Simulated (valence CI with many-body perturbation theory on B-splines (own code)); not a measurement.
Forbidden lines of Sg XCIII

Method: valence CI with perturbative core correlation (CI+MBPT): four valence electrons over a frozen Dirac-Fock core [Ne], radial functions for each j: 11 s, 11 p, 9 d, 7 f, 5 g, 2 h, 1 i, with the one-electron correlation potential Σ1 (screened to all orders), the two-electron term Σ2, the three-electron term Σ3, Breit, model QED; selected single and double excitations, second order for the rest (own B-spline code, finite nucleus).

The last digits are not significant, and no measured levels were compared; by estimate large intervals hold to a few tenths of a per cent, small ones and those within an open d or f shell to about a per cent.

Lines 1 to 24 of 24 in falling wavelength, among levels below 5696.0 eV, chosen from the decays that carry over 1 % of a level's rate. Wavelengths and rates use the calculated energies. Electric multipoles are in the length gauge, E1 and E2 with the static RPA response of the core. Weak lines are less certain than strong ones. Lines between different terms over intervals too small for the method are left out, as are lines whose strength nearly cancels.

Levels are named by their leading jj configuration (3d3/2^4 stands for four electrons in 3d with j = 3/2), which in mixed levels can hold well under half, so a name can repeat and another be missing. Letters in brackets count levels of one name in rising energy.

```tsv
λ vac (Å)	Upper	Lower	Type	A (s⁻¹)	Branch %
5.847	(3s 3p1/2 3p3/2 3d5/2) J=4 [a]	(3s 3p1/2^2 3d5/2) J=3	M1	4.56e+10	10.2
5.777	(3s 3p1/2 3p3/2 3d3/2) J=0	(3s 3p1/2^2 3d3/2) J=1	M1	4.70e+10	8.4
5.769	(3s 3p1/2 3p3/2 3d3/2) J=1 [a]	(3s 3p1/2^2 3d3/2) J=1	M1	4.42e+10	2.0
5.752	(3s 3p1/2 3p3/2 3d5/2) J=5	(3s 3p1/2^2 3d5/2) J=3	E2	5.59e+09	9.7
5.725	(3s 3p1/2 3p3/2 3d5/2) J=1 [a]	(3s 3p1/2^2 3d5/2) J=2	M1	4.22e+10	1.1
5.710	(3s^2 3p3/2 3d5/2) J=4	(3s^2 3p1/2 3d5/2) J=3	M1	4.34e+10	47.0
5.710	(3s^2 3p3/2 3d5/2) J=4	(3s^2 3p1/2 3d5/2) J=3	E2	2.38e+09	2.6
5.704	(3s 3p1/2 3p3/2 3d3/2) J=4	(3s 3p1/2^2 3d3/2) J=2	E2	6.21e+09	2.7
5.699	(3s^2 3p3/2 3d5/2) J=4	(3s^2 3p1/2 3d5/2) J=2	E2	4.42e+09	4.8
5.678	(3s^2 3p1/2 3p3/2) J=1	(3s^2 3p1/2^2) J=0	M1	5.70e+10	100.0
5.653	(3s^2 3p3/2 3d5/2) J=2	(3s^2 3p1/2 3d5/2) J=2	M1	3.38e+10	1.9
5.645	(3s^2 3p1/2 3p3/2) J=2	(3s^2 3p1/2^2) J=0	E2	5.88e+09	100.0
5.638	(3s^2 3p3/2^2) J=2	(3s^2 3p1/2 3p3/2) J=2	M1	4.34e+10	18.7
5.638	(3s^2 3p3/2^2) J=2	(3s^2 3p1/2 3p3/2) J=2	E2	1.04e+10	4.5
5.606	(3s^2 3p3/2^2) J=2	(3s^2 3p1/2 3p3/2) J=1	M1	4.35e+10	18.7
5.606	(3s^2 3p3/2^2) J=2	(3s^2 3p1/2 3p3/2) J=1	E2	4.49e+09	1.9
5.557	(3s^2 3p3/2^2) J=0	(3s^2 3p1/2 3p3/2) J=2	E2	1.56e+10	8.3
5.533	(3s^2 3p3/2 3d5/2) J=1	(3s^2 3p1/2 3d5/2) J=2	M1	4.42e+10	1.4
5.526	(3s^2 3p3/2^2) J=0	(3s^2 3p1/2 3p3/2) J=1	M1	8.99e+10	48.0
4.364	(3s 3p1/2 3p3/2 3d3/2) J=4	(3s^2 3p1/2 3p3/2) J=2	E2	1.46e+10	6.4
4.343	(3s 3p1/2 3d3/2^2) J=3	(3s^2 3p1/2 3d3/2) J=2	E2	2.42e+10	2.5
4.329	(3s 3p1/2^2 3d3/2) J=2	(3s^2 3p1/2^2) J=0	E2	1.85e+10	11.8
3.750	(3s 3p1/2 3p3/2 3d5/2) J=1 [a]	(3s^2 3p1/2 3p3/2) J=1	E2	5.06e+10	1.3
3.729	(3s 3p1/2^2 3d5/2) J=2	(3s^2 3p1/2^2) J=0	E2	6.64e+10	3.0
```

Cost: the run behind this needed 3.4 min of wall time on one thread of Arm Neoverse V1. The host was shared with other jobs, which can slow a run.
